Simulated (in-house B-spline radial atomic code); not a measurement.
Binding energies in the uranium ion U⁵⁴⁺

NIST's tabulated ground configuration is [Kr] 4d2; each binding energy is the energy of the ion with one electron taken from that subshell, relaxed, less that of the parent. Computed with a radial B-spline atomic code at the basis-set limit: Dirac-Hartree-Fock, average of configuration, Fermi nucleus of rms radius 5.8571 fm. Energies include first-order Breit, QED and recoil terms.

```json
{"subshell": "1s", "X-ray name": "K", "binding energy (eV)": "118566", "-ε (eV)": "119372.7", "relaxation (eV)": "67.0"}
{"subshell": "2s", "X-ray name": "L1", "binding energy (eV)": "24726.4", "-ε (eV)": "24857.0", "relaxation (eV)": "26.9"}
{"subshell": "2p1/2", "X-ray name": "L2", "binding energy (eV)": "23916.4", "-ε (eV)": "24051.5", "relaxation (eV)": "32.2"}
{"subshell": "2p3/2", "X-ray name": "L3", "binding energy (eV)": "20128.9", "-ε (eV)": "20214.9", "relaxation (eV)": "26.7"}
{"subshell": "3s", "X-ray name": "M1", "binding energy (eV)": "8402.8", "-ε (eV)": "8433.1", "relaxation (eV)": "6.6"}
{"subshell": "3p1/2", "X-ray name": "M2", "binding energy (eV)": "8045.7", "-ε (eV)": "8076.0", "relaxation (eV)": "7.6"}
{"subshell": "3p3/2", "X-ray name": "M3", "binding energy (eV)": "7135.8", "-ε (eV)": "7154.7", "relaxation (eV)": "6.1"}
{"subshell": "4s", "X-ray name": "N1", "binding energy (eV)": "3924.2", "-ε (eV)": "3932.9", "relaxation (eV)": "1.0"}
{"subshell": "4p1/2", "X-ray name": "N2", "binding energy (eV)": "3754.8", "-ε (eV)": "3763.1", "relaxation (eV)": "1.1"}
{"subshell": "4p3/2", "X-ray name": "N3", "binding energy (eV)": "3456.2", "-ε (eV)": "3461.1", "relaxation (eV)": "0.9"}
{"subshell": "4d", "X-ray name": "N4,5", "binding energy (eV)": "3189", "-ε (eV)": "3192.1", "relaxation (eV)": "0.9"}
```

Relaxation = -ε minus the binding energy without Breit, QED and recoil terms.

Problem. What does it cost to remove both a 2p3/2 and a 4d electron?

Solution. 23425 eV, which is 106.7 eV more than the two single binding energies together.

Problem. What does it cost to remove two 1s electrons?

Solution. 239230 eV, which is 2099 eV more than the two single binding energies together.

Time and hardware: 19 timed runs behind this took 0.5 to 1.1 s of wall time each (median 0.57 s), on one thread (processor not recorded).
